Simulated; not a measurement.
## Nudged elastic band run: CH8BNO

Input file:

```yaml
crystal:
  periodic: [false, false, false]
  atoms:
    - { symbol: B, position_ang: [-0.15282, -0.261722, -0.327029] }
    - { symbol: O, position_ang: [-0.197954, 0.112628, 0.989852] }
    - { symbol: H, position_ang: [-1.050814, 0.085342, 1.391374] }
    - { symbol: C, position_ang: [1.266575, -0.241398, -1.035493] }
    - { symbol: H, position_ang: [1.959778, -0.89739, -0.500917] }
    - { symbol: H, position_ang: [1.241373, -0.552981, -2.082059] }
    - { symbol: H, position_ang: [1.691797, 0.765415, -0.989912] }
    - { symbol: "N", position_ang: [-1.324203, -0.644952, -1.017056] }
    - { symbol: H, position_ang: [-2.23677, -0.66851, -0.611314] }
    - { symbol: H, position_ang: [-1.311486, -0.920703, -1.975717] }
    - { symbol: H, position_ang: [0.443914, 3.065297, 2.801255] }
    - { symbol: H, position_ang: [0.442512, 2.439673, 2.391815] }
basis:
  gaussian: { orbitals: def2-SVP }
hamiltonian:
  xc: hf
neb:
  order_check: false
  images: 5
  f_tol: 0.05
  max_iterations: 60
  final_atoms:
    - { symbol: B, position_ang: [-0.03321286, 0.59945573, -0.77600599] }
    - { symbol: O, position_ang: [-0.14298837, 0.33912247, 2.46935821] }
    - { symbol: H, position_ang: [-0.71274818, 0.02942791, 1.78004229] }
    - { symbol: C, position_ang: [1.3754709, -0.09044015, -0.9781463] }
    - { symbol: H, position_ang: [1.31864893, -1.16536307, -1.16675056] }
    - { symbol: H, position_ang: [1.91745902, 0.37546558, -1.80606085] }
    - { symbol: H, position_ang: [1.98391296, 0.06125165, -0.08152586] }
    - { symbol: "N", position_ang: [-1.2268988, -0.12989643, -0.69979652] }
    - { symbol: H, position_ang: [-1.26742956, -1.12030105, -0.83190098] }
    - { symbol: H, position_ang: [-2.12575526, 0.30175709, -0.63861044] }
    - { symbol: H, position_ang: [-0.11766, 1.7984434, -0.65860167] }
    - { symbol: H, position_ang: [-0.19689678, 1.28177588, 2.42279767] }
  initial_path:
    images:
      - { positions_ang: [[-0.15282, -0.261722, -0.327029], [-0.197954, 0.112628, 0.989852], [-1.050814, 0.085342, 1.391374], [1.266575, -0.241398, -1.035493], [1.959778, -0.89739, -0.500917], [1.241373, -0.552981, -2.082059], [1.691797, 0.765415, -0.989912], [-1.324203, -0.644952, -1.017056], [-2.23677, -0.66851, -0.611314], [-1.311486, -0.920703, -1.975717], [0.443914, 3.065297, 2.801255], [0.442512, 2.439673, 2.391815]] }
      - { positions_ang: [[-0.09859628, -0.16916841, -0.20618049], [-0.14187746, 0.19638116, 1.24667645], [-1.00982152, 0.08928121, 1.64008386], [1.31456307, -0.1788276, -0.93520251], [1.90875762, -0.96147514, -0.56401737], [1.24941476, -0.28822867, -1.98630422], [1.83872829, 0.72322411, -0.74456959], [-1.32020598, -0.50431585, -0.92384401], [-2.135321, -0.7939649, -0.56929251], [-1.40637779, -0.46868468, -1.82320459], [0.28937626, 2.54175288, 1.93947594], [0.28326203, 2.09472488, 1.96117804]] }
      - { positions_ang: [[-0.04437256, -0.07661482, -0.08533199], [-0.08580092, 0.28013432, 1.50350089], [-0.96882903, 0.09322042, 1.88879372], [1.36255114, -0.1162572, -0.83491201], [1.85773724, -1.02556027, -0.62711773], [1.25745652, -0.02347635, -1.89054944], [1.98565959, 0.68103322, -0.49922719], [-1.31620896, -0.3636797, -0.83063202], [-2.033872, -0.91941979, -0.52727102], [-1.50126959, -0.01666636, -1.67069219], [0.13483851, 2.01820876, 1.07769689], [0.12401206, 1.74977677, 1.53054109]] }
      - { positions_ang: [[0.00985115, 0.01593878, 0.03551652], [-0.02972439, 0.36388748, 1.76032534], [-0.92783655, 0.09715963, 2.13750357], [1.41053921, -0.0536868, -0.73462152], [1.80671687, -1.08964541, -0.6902181], [1.26549827, 0.24127598, -1.79479466], [2.13259088, 0.63884232, -0.25388478], [-1.31221194, -0.22304355, -0.73742002], [-1.932423, -1.04487469, -0.48524953], [-1.59616138, 0.43535196, -1.51817978], [-0.01969923, 1.49466464, 0.21591783], [-0.03523791, 1.40482865, 1.09990413]] }
      - { positions_ang: [[-0.00450352, 0.21044443, -0.23499098], [-0.06747905, 0.35563248, 1.99666963], [-0.85614042, 0.07458239, 2.01834981], [1.39884977, -0.06593792, -0.81579645], [1.64402755, -1.11488463, -0.84906225], [1.48281852, 0.28600585, -1.79855006], [2.08303157, 0.4463121, -0.19643181], [-1.28377423, -0.19199451, -0.72487886], [-1.71075852, -1.07001681, -0.60080001], [-1.77269267, 0.39082034, -1.22499], [-0.05235282, 1.59592423, -0.07558867], [-0.0891242, 1.36381106, 1.54086864]] }
      - { positions_ang: [[-0.01885819, 0.40495008, -0.50549849], [-0.10523371, 0.34737748, 2.23301392], [-0.7844443, 0.05200515, 1.89919605], [1.38716033, -0.07818903, -0.89697138], [1.48133824, -1.14012385, -1.0079064], [1.70013877, 0.33073571, -1.80230545], [2.03347227, 0.25378187, -0.13897883], [-1.25533651, -0.16094547, -0.71233769], [-1.48909404, -1.09515893, -0.7163505], [-1.94922397, 0.34628872, -0.93180022], [-0.08500641, 1.69718381, -0.36709517], [-0.14301049, 1.32279347, 1.98183316]] }
      - { positions_ang: [[-0.03321286, 0.59945573, -0.77600599], [-0.14298837, 0.33912247, 2.46935821], [-0.71274818, 0.02942791, 1.78004229], [1.3754709, -0.09044015, -0.9781463], [1.31864893, -1.16536307, -1.16675056], [1.91745902, 0.37546558, -1.80606085], [1.98391296, 0.06125165, -0.08152586], [-1.2268988, -0.12989643, -0.69979652], [-1.26742956, -1.12030105, -0.83190098], [-2.12575526, 0.30175709, -0.63861044], [-0.11766, 1.7984434, -0.65860167], [-0.19689678, 1.28177588, 2.42279767]] }
```

Run as:

```bash
$ dft run input.yaml --threads 2 --pin off --max-ram 3072MiB --backend cpu --events-out ev --progress --plain --runs-dir out
```

Output, in part (warnings, iteration lines):

```
NEB end point (image 0): max|allowed force component| = 1.819e-2 eV/Å (the criterion of neb.relax_end_points is 1.000e-2)
NEB end point (image 6): max|allowed force component| = 2.301e-2 eV/Å (the criterion of neb.relax_end_points is 1.000e-2)
NEB iter   1: max|band force component| = 3.697e1 eV/Å  barrier→ = 5.3326 eV  barrier← = 4.4811 eV  Δτ_max = 0.1990 Å  (240 SCF iters)
NEB iter   2: max|band force component| = 4.211e0 eV/Å  barrier→ = 3.7083 eV  barrier← = 2.8568 eV  Δτ_max = 0.2000 Å  (163 SCF iters)
NEB iter   3: max|band force component| = 1.982e0 eV/Å  barrier→ = 3.1143 eV  barrier← = 2.2628 eV  Δτ_max = 0.2000 Å  (158 SCF iters)
NEB iter   4: max|band force component| = 4.241e0 eV/Å  barrier→ = 2.5289 eV  barrier← = 1.6774 eV  Δτ_max = 0.1002 Å  (155 SCF iters)
NEB iter   5: max|band force component| = 3.537e0 eV/Å  barrier→ = 2.1386 eV  barrier← = 1.2871 eV  Δτ_max = 0.0999 Å  (159 SCF iters)
NEB iter   6: max|band force component| = 1.728e0 eV/Å  barrier→ = 2.0512 eV  barrier← = 1.1997 eV  Δτ_max = 0.1989 Å  (158 SCF iters)
NEB iter   7: max|band force component| = 8.040e-1 eV/Å  barrier→ = 1.9349 eV  barrier← = 1.0834 eV  Δτ_max = 0.1131 Å  (152 SCF iters)
NEB iter   8: max|band force component| = 4.094e-1 eV/Å  barrier→ = 1.8934 eV  barrier← = 1.0419 eV  CI = image 4  Δτ_max = 0.1997 Å  (155 SCF iters)
NEB iter   9: max|band force component| = 3.805e0 eV/Å  barrier→ = 2.5124 eV  barrier← = 1.6609 eV  CI = image 4  Δτ_max = 0.1040 Å  (151 SCF iters)
NEB iter  10: max|band force component| = 4.294e0 eV/Å  barrier→ = 2.7147 eV  barrier← = 1.8632 eV  CI = image 4  Δτ_max = 0.1978 Å  (160 SCF iters)
NEB iter  11: max|band force component| = 4.113e0 eV/Å  barrier→ = 3.1208 eV  barrier← = 2.2693 eV  CI = image 4  Δτ_max = 0.1981 Å  (158 SCF iters)
NEB iter  12: max|band force component| = 3.650e0 eV/Å  barrier→ = 3.3424 eV  barrier← = 2.4909 eV  CI = image 4  Δτ_max = 0.1945 Å  (161 SCF iters)
NEB iter  13: max|band force component| = 3.074e0 eV/Å  barrier→ = 3.2664 eV  barrier← = 2.4149 eV  CI = image 4  Δτ_max = 0.1950 Å  (161 SCF iters)
NEB iter  14: max|band force component| = 3.102e0 eV/Å  barrier→ = 2.9269 eV  barrier← = 2.0754 eV  CI = image 4  Δτ_max = 0.1991 Å  (150 SCF iters)
NEB iter  15: max|band force component| = 3.113e0 eV/Å  barrier→ = 2.7199 eV  barrier← = 1.8684 eV  CI = image 4  Δτ_max = 0.1948 Å  (153 SCF iters)
NEB iter  16: max|band force component| = 3.315e0 eV/Å  barrier→ = 2.5797 eV  barrier← = 1.7282 eV  CI = image 4  Δτ_max = 0.1949 Å  (161 SCF iters)
NEB iter  17: max|band force component| = 3.489e0 eV/Å  barrier→ = 2.5481 eV  barrier← = 1.6966 eV  CI = image 4  Δτ_max = 0.1947 Å  (159 SCF iters)
NEB iter  18: max|band force component| = 3.244e0 eV/Å  barrier→ = 2.2149 eV  barrier← = 1.3634 eV  CI = image 4  Δτ_max = 0.1957 Å  (159 SCF iters)
NEB iter  19: max|band force component| = 2.633e0 eV/Å  barrier→ = 1.8143 eV  barrier← = 0.9628 eV  CI = image 5  Δτ_max = 0.0994 Å  (159 SCF iters)
NEB iter  20: max|band force component| = 1.926e0 eV/Å  barrier→ = 1.8900 eV  barrier← = 1.0385 eV  CI = image 5  Δτ_max = 0.0999 Å  (155 SCF iters)
NEB iter  21: max|band force component| = 1.015e0 eV/Å  barrier→ = 1.9335 eV  barrier← = 1.0820 eV  CI = image 5  Δτ_max = 0.2000 Å  (154 SCF iters)
NEB iter  22: max|band force component| = 1.952e0 eV/Å  barrier→ = 2.3379 eV  barrier← = 1.4864 eV  CI = image 3  Δτ_max = 0.2000 Å  (158 SCF iters)
NEB iter  23: max|band force component| = 2.023e0 eV/Å  barrier→ = 2.1762 eV  barrier← = 1.3247 eV  CI = image 3  Δτ_max = 0.2000 Å  (158 SCF iters)
NEB iter  24: max|band force component| = 2.525e0 eV/Å  barrier→ = 2.5161 eV  barrier← = 1.6646 eV  CI = image 3  Δτ_max = 0.2000 Å  (156 SCF iters)
NEB iter  25: max|band force component| = 2.495e0 eV/Å  barrier→ = 3.1725 eV  barrier← = 2.3210 eV  CI = image 3  Δτ_max = 0.2000 Å  (149 SCF iters)
NEB iter  26: max|band force component| = 5.208e0 eV/Å  barrier→ = 3.8104 eV  barrier← = 2.9589 eV  CI = image 3  Δτ_max = 0.0981 Å  (164 SCF iters)
NEB iter  27: max|band force component| = 1.535e0 eV/Å  barrier→ = 3.2708 eV  barrier← = 2.4193 eV  CI = image 3  Δτ_max = 0.2000 Å  (151 SCF iters)
NEB iter  28: max|band force component| = 1.108e0 eV/Å  barrier→ = 3.1761 eV  barrier← = 2.3246 eV  CI = image 3  Δτ_max = 0.1997 Å  (162 SCF iters)
NEB iter  29: max|band force component| = 8.217e-1 eV/Å  barrier→ = 3.0820 eV  barrier← = 2.2305 eV  CI = image 3  Δτ_max = 0.1998 Å  (154 SCF iters)
NEB iter  30: max|band force component| = 8.285e-1 eV/Å  barrier→ = 3.0733 eV  barrier← = 2.2218 eV  CI = image 3  Δτ_max = 0.1005 Å  (163 SCF iters)
NEB iter  31: max|band force component| = 5.468e-1 eV/Å  barrier→ = 3.0645 eV  barrier← = 2.2130 eV  CI = image 3  Δτ_max = 0.1004 Å  (148 SCF iters)
NEB iter  32: max|band force component| = 6.225e-1 eV/Å  barrier→ = 3.0566 eV  barrier← = 2.2051 eV  CI = image 3  Δτ_max = 0.0502 Å  (155 SCF iters)
NEB iter  33: max|band force component| = 4.783e-1 eV/Å  barrier→ = 3.0482 eV  barrier← = 2.1967 eV  CI = image 3  Δτ_max = 0.0502 Å  (146 SCF iters)
NEB iter  34: max|band force component| = 2.436e-1 eV/Å  barrier→ = 3.0374 eV  barrier← = 2.1859 eV  CI = image 3  Δτ_max = 0.0501 Å  (149 SCF iters)
NEB iter  35: max|band force component| = 2.265e-1 eV/Å  barrier→ = 3.0262 eV  barrier← = 2.1747 eV  CI = image 3  Δτ_max = 0.0500 Å  (151 SCF iters)
NEB iter  36: max|band force component| = 2.817e-1 eV/Å  barrier→ = 3.0133 eV  barrier← = 2.1618 eV  CI = image 3  Δτ_max = 0.0501 Å  (151 SCF iters)
NEB iter  37: max|band force component| = 4.055e-1 eV/Å  barrier→ = 3.0021 eV  barrier← = 2.1506 eV  CI = image 3  Δτ_max = 0.0500 Å  (152 SCF iters)
NEB iter  38: max|band force component| = 5.541e-1 eV/Å  barrier→ = 2.9969 eV  barrier← = 2.1454 eV  CI = image 3  Δτ_max = 0.1002 Å  (159 SCF iters)
NEB iter  39: max|band force component| = 8.307e-1 eV/Å  barrier→ = 2.9953 eV  barrier← = 2.1438 eV  CI = image 3  Δτ_max = 0.2000 Å  (147 SCF iters)
NEB iter  40: max|band force component| = 1.143e0 eV/Å  barrier→ = 2.9949 eV  barrier← = 2.1434 eV  CI = image 3  Δτ_max = 0.2000 Å  (150 SCF iters)
NEB iter  41: max|band force component| = 8.650e-1 eV/Å  barrier→ = 2.9947 eV  barrier← = 2.1432 eV  CI = image 3  Δτ_max = 0.2000 Å  (134 SCF iters)
NEB iter  42: max|band force component| = 7.422e-1 eV/Å  barrier→ = 2.9946 eV  barrier← = 2.1431 eV  CI = image 3  Δτ_max = 0.2000 Å  (127 SCF iters)
NEB iter  43: max|band force component| = 9.315e-1 eV/Å  barrier→ = 2.9946 eV  barrier← = 2.1431 eV  CI = image 3  Δτ_max = 0.0997 Å  (132 SCF iters)
NEB iter  44: max|band force component| = 9.494e-1 eV/Å  barrier→ = 2.9946 eV  barrier← = 2.1431 eV  CI = image 3  Δτ_max = 0.0502 Å  (127 SCF iters)
NEB iter  45: max|band force component| = 2.877e-1 eV/Å  barrier→ = 2.9946 eV  barrier← = 2.1431 eV  CI = image 3  Δτ_max = 0.1001 Å  (126 SCF iters)
NEB iter  46: max|band force component| = 5.114e-1 eV/Å  barrier→ = 2.9946 eV  barrier← = 2.1431 eV  CI = image 3  Δτ_max = 0.0503 Å  (124 SCF iters)
NEB iter  47: max|band force component| = 2.214e-1 eV/Å  barrier→ = 2.9946 eV  barrier← = 2.1431 eV  CI = image 3  Δτ_max = 0.0500 Å  (125 SCF iters)
NEB iter  48: max|band force component| = 1.619e-1 eV/Å  barrier→ = 2.9946 eV  barrier← = 2.1431 eV  CI = image 3  Δτ_max = 0.0500 Å  (128 SCF iters)
NEB iter  49: max|band force component| = 1.325e-1 eV/Å  barrier→ = 2.9946 eV  barrier← = 2.1431 eV  CI = image 3  Δτ_max = 0.0499 Å  (123 SCF iters)
NEB iter  50: max|band force component| = 8.446e-2 eV/Å  barrier→ = 2.9946 eV  barrier← = 2.1431 eV  CI = image 3  Δτ_max = 0.0500 Å  (121 SCF iters)
NEB iter  51: max|band force component| = 8.624e-2 eV/Å  barrier→ = 2.9946 eV  barrier← = 2.1431 eV  CI = image 3  Δτ_max = 0.0250 Å  (119 SCF iters)
NEB iter  52: max|band force component| = 7.202e-2 eV/Å  barrier→ = 2.9946 eV  barrier← = 2.1431 eV  CI = image 3  Δτ_max = 0.0250 Å  (121 SCF iters)
NEB iter  53: max|band force component| = 6.878e-2 eV/Å  barrier→ = 2.9946 eV  barrier← = 2.1431 eV  CI = image 3  Δτ_max = 0.0250 Å  (120 SCF iters)
NEB iter  54: max|band force component| = 5.963e-2 eV/Å  barrier→ = 2.9946 eV  barrier← = 2.1431 eV  CI = image 3  Δτ_max = 0.0250 Å  (120 SCF iters)
NEB iter  55: max|band force component| = 6.492e-2 eV/Å  barrier→ = 2.9946 eV  barrier← = 2.1431 eV  CI = image 3  Δτ_max = 0.0250 Å  (111 SCF iters)
NEB iter  56: max|band force component| = 6.786e-2 eV/Å  barrier→ = 2.9946 eV  barrier← = 2.1431 eV  CI = image 3  Δτ_max = 0.0125 Å  (113 SCF iters)
NEB iter  57: max|band force component| = 7.020e-2 eV/Å  barrier→ = 2.9946 eV  barrier← = 2.1431 eV  CI = image 3  Δτ_max = 0.0125 Å  (103 SCF iters)
NEB iter  58: max|band force component| = 6.283e-2 eV/Å  barrier→ = 2.9946 eV  barrier← = 2.1431 eV  CI = image 3  Δτ_max = 0.0250 Å  (105 SCF iters)
NEB iter  59: max|band force component| = 6.250e-2 eV/Å  barrier→ = 2.9946 eV  barrier← = 2.1431 eV  CI = image 3  Δτ_max = 0.0500 Å  (113 SCF iters)
NEB iter  60: max|band force component| = 5.756e-2 eV/Å  barrier→ = 2.9946 eV  barrier← = 2.1431 eV  CI = image 3  Δτ_max = 0.1001 Å  (113 SCF iters)
Error: NEB band did not converge after 60 iterations: max|band force component| = 5.76e-2 eV/Å (threshold 5.0e-2); raise `neb.max_iterations` in a new run, which can start from the last band evaluated (`neb.initial_path`, with `crystal.atoms` and `neb.final_atoms` set to its first and last images), …
```

It did not converge within its limit. The band didn't meet its force threshold, so its energies are provisional: the largest band force was still 0.06 eV/Å, and over the last iterations the top stayed at 2.99 eV. Neighbouring images lie up to 3.3 Å apart, so the band is torn or far too coarse. The orbitals stay closed-shell, which can raise the energy where a bond breaks towards radicals; this wasn't checked here.

Final band (atoms are numbered from 1 in the order of the input):

| image | path coordinate (Å) | energy (kJ/mol) | B1–O2 (Å) | H11–H12 (Å) | B1–H11 (Å) |
| --- | --- | --- | --- | --- | --- |
| 0 | 0.00 | 0.0 | 1.37 | 0.75 | 4.61 |
| 1 | 1.75 | 0.8 | 1.37 | 0.75 | 4.03 |
| 2 | 3.50 | 7.1 | 1.37 | 0.75 | 2.97 |
| 3 | 5.25 | 288.9 | 1.59 | 1.03 | 1.44 |
| 4 | 8.57 | 84.1 | 3.80 | 4.34 | 1.21 |
| 5 | 11.88 | 93.0 | 5.05 | 5.78 | 1.21 |
| 6 | 15.19 | 82.2 | 3.26 | 3.13 | 1.21 |

Time of the run: 4.4 min on 2 threads of Intel(R) Xeon(R) Platinum 8488C (Sapphire Rapids), with other jobs on the host, peak memory 0.18 GiB.
